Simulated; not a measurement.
All-electron atom: Cu in [Ar] 3d9.75 4s1 5s0.25 (fractional occupations, a model configuration).

Method: Dirac Kohn-Sham, PBE, spin-unpolarised, spherical densities, finite nucleus; open shells fill j = l - 1/2 first; Fermi nuclear charge, rms radius 3.8823 fm; computed with a radial shooting solver on a logarithmic mesh with Libxc functionals.

Energy parts (eV):
total: -45030.562
kinetic: 45810.997
electron-nucleus: -108477.286
Hartree: 19472.612
exchange-correlation: -1836.884

Orbitals (lengths in bohr, moments of r in powers of bohr; r(90%) holds 90 % of the orbital's charge):
| orbital | occ. | eigenvalue (eV) | r(90%) | <r> | small-component weight |
|---|---|---|---|---|---|
| 1s1/2 | 2 | -8851.301 | 0.0931 | 0.05213 | 1.09e-02 |
| 2s1/2 | 2 | -1064.650 | 0.364 | 0.2350 | 2.07e-03 |
| 2p1/2 | 2 | -932.9329 | 0.334 | 0.2041 | 2.06e-03 |
| 2p3/2 | 4 | -912.4377 | 0.339 | 0.2075 | 2.02e-03 |
| 3s1/2 | 2 | -117.1880 | 1.07 | 0.7114 | 4.56e-04 |
| 3p1/2 | 2 | -76.3589 | 1.15 | 0.7414 | 4.08e-04 |
| 3p3/2 | 4 | -73.7740 | 1.16 | 0.7521 | 3.99e-04 |
| 3d3/2 | 4 | -7.5367 | 1.82 | 1.010 | 2.53e-04 |
| 3d5/2 | 5.75 | -7.2604 | 1.84 | 1.020 | 2.50e-04 |
| 4s1/2 | 1 | -5.9447 | 4.34 | 2.801 | 3.32e-05 |
| 4p1/2 | 0 | -1.5972 | 7.74 | 4.634 | 1.23e-05 |
| 4p3/2 | 0 | -1.5496 | 7.92 | 4.730 | 1.18e-05 |
| 5s1/2 | 0.25 | -0.7001 | 16.3 | 11.13 | 2.18e-06 |

The highest occupied level is 5s1/2 at -0.700 eV. The configuration is held as typed, so some empty levels lie below it. The electron density at the nucleus is 2.22e+04 e/bohr^3.

Timing: the run behind this took 0.18 s (wall time) on one thread (processor not recorded).
